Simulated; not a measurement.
Consider the redistribution: `C=C[Si](F)(F)F` + `CN(C)[SiH3]` → `C=C[SiH](F)F` + `CN([SiH3])CF`.

Isolated molecules relaxed with PBE0-D4/def2-TZVP; ΔE leaves out vibrations. CCSD(T)/CBS is the MP2 limit (def2-TZVPP, def2-QZVPP) plus CCSD(T) − MP2 in def2-TZVPP, frozen cores. DFT in def2-TZVPP. B3LYP here is the variant with VWN-RPA as its local correlation; programs differ in this. Each species was taken in one conformer, which may not be the lowest.

CCSD(T)/CBS gives +209.0 kJ/mol.

(1) Another level gave +197.6 kJ/mol. Which?
A. PBE/def2-TZVPP
B. HF/def2-TZVPP
C. B3LYP/def2-TZVPP
D. r2SCAN/def2-TZVPP

Largest T1 diagnostic among the species: 0.012.

Results:

(1) C. B3LYP 197.6, r2SCAN 203.3, HF/def2-TZVPP 208.0, PBE 188.9 kJ/mol.

From PBE to PBE0 (25 % exact exchange), in def2-TZVPP and without D4, ΔE moves by +8.5 kJ/mol.

CCSD(T)/CBS has its own doubt, a few kJ/mol and more with outer-core shells, so smaller differences from it don't rank the levels.

Wall times of runs on species here: CCSD(T)/def2-TZVPP single point (4 runs), 70 s to 4.8 min each. They ran on 2 to 4 threads of various Arm Neoverse and Intel Xeon processors (where recorded). Some shared hosts; development build.
